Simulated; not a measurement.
A set of 12 reactions (group exchange), with CCSD(T)/CBS values in kJ/mol:

```tsv
reaction	ΔE
`C[N]=[Mo]([CH3])([OH])=[N]C` + `COCS` → `C[N]=[Mo]([OH])(=[N]C)[O]C` + `CCS`	-120.0
`[NH2][In]([SH])[O][SiH3]` + `B[SiH2]C` → `B[SiH2]C[SiH3]` + `[NH2][In]([OH])[SH]`	104.4
`N[Si](N)(F)[SiH3]` + SiH₄ → `N[Si](N)([SiH3])[SiH3]` + H–F	167.1
`[SH][Mg][SH]` + `C=CC(F)Cl` → `[SH][Mg][Cl]` + `C=CC(F)S`	-79.4
`[OH][GeH2][NH][SiH3]` + `F[CH]([AlH2])[SiH3]` → `F[CH]([AlH2])[SiH2][SiH3]` + `[NH2][GeH2][OH]`	60.9
`C[Si](C)(C)Cl` + `Oc1ccc(O)cc1` → `C[Si](C)(O)Cl` + `Cc1ccc(O)cc1`	-138.4
`C[O][Al]([OH])[OH]` + `C1=C[SiH2]1` → `CC1=C[SiH2]1` + `[OH][Al]([OH])[OH]`	-82.0
`CN[Si](F)(F)NC` + `CCC(C(C)=O)C(C)=O` → `CC(=O)C(C(C)=O)C(C)C` + `CN[Si](N)(F)F`	-48.2
`CSC(=N)BO` + `NN` → `NBO` + `CSC(=N)N`	-257.6
`Cl[SiH2]I` + `FCI` → `F[SiH2]I` + `ClCI`	-60.3
`C[SiH2]CB(F)F` + SiH₄ → `FB(F)C[SiH3]` + `C[SiH3]`	4.9
`[AlH2][CH2][SiH3]` + `O[SiH2]F` → `O[SiH](F)[AlH2]` + `C[SiH3]`	27.9
```

Computed with an electronic-structure code on PBE0-D4/def2-TZVP structures; ΔE is electronic, products minus reactants. CCSD(T)/CBS is the MP2 limit (def2-TZVPP, def2-QZVPP) plus CCSD(T) − MP2 in def2-TZVPP, frozen cores. This one scheme is used for every species. DFT in def2-TZVPP. B3LYP here is the variant with VWN-RPA as its local correlation; programs differ in this. def2 core potentials past Kr. For Ge, I, In, Mg, Mo outer-core shells are correlated without core-valence functions, which leaves a few kJ/mol of doubt a bond. Scalar relativity is left out up to krypton. Each species was taken in one conformer, which may not be the lowest.

Give the mean, mean absolute and largest difference (level minus CCSD(T)/CBS, kJ/mol) for: PBE-D4, ωB97M-V, B2PLYP, r2SCAN, PBE0, B3LYP, HF/def2-TZVPP, MP2/def2-TZVPP, SCS-MP2/def2-TZVPP, CCSD/def2-TZVPP, CCSD(T)/def2-TZVPP, SCS-MP2/def2-QZVPP, HF/CBS(def2), MP2/CBS(def2). (An estimate is asked.)

The program gave:
```csv
level,mean,mean absolute,largest
PBE-D4,-1.8,10.9,-22.1
ωB97M-V,2.9,3.9,10.3
B2PLYP,2.0,4.6,13.7
r2SCAN,0.3,5.2,11.6
PBE0,-0.7,7.4,-14.2
B3LYP,3.1,6.4,15.0
HF/def2-TZVPP,6.7,13.2,39.1
MP2/def2-TZVPP,-0.7,5.0,-11.4
SCS-MP2/def2-TZVPP,2.0,4.7,12.7
CCSD/def2-TZVPP,2.2,2.6,8.0
CCSD(T)/def2-TZVPP,1.5,1.5,2.7
SCS-MP2/def2-QZVPP,1.1,5.1,11.9
HF/CBS(def2),6.7,13.7,41.3
MP2/CBS(def2),-2.2,5.6,-12.8
```

The largest T1 diagnostic in the set is 0.020, for `C[N]=[Mo]([CH3])([OH])=[N]C` (customary mark 0.02).

CCSD(T)/CBS is a level of theory with its own doubt, and the functionals carry their triple-zeta basis error, so these figures describe this set and don't rank the functionals.

Wall-clock times of runs on species here (2 to 24 atoms): PBE-D4/def2-TZVPP single point (46 runs), 0.2 to 15 s each on 2 to 5 threads, plus one NVIDIA H100 GPU for 9 of the runs; wB97M-V/def2-TZVPP single point (46 runs), 0.55 to 43 s each on 2 to 5 threads, plus one NVIDIA H100 GPU for 9 of the runs; CCSD(T)/def2-QZVPP single point (6 runs), 0.75 s to 3.7 min each on 2 to 4 threads, plus one NVIDIA H100 GPU for 2 of the runs; PBE0-D4/def2-TZVP vibrational analysis (30 runs), 1.2 s to 4.7 min each on 2 to 4 threads, plus one NVIDIA H100 GPU for 2 of the runs. They ran on various AMD EPYC, Arm Neoverse and Intel Xeon processors (where recorded). Some hosts and some GPUs were shared, so the times are rough. The program was a development build.
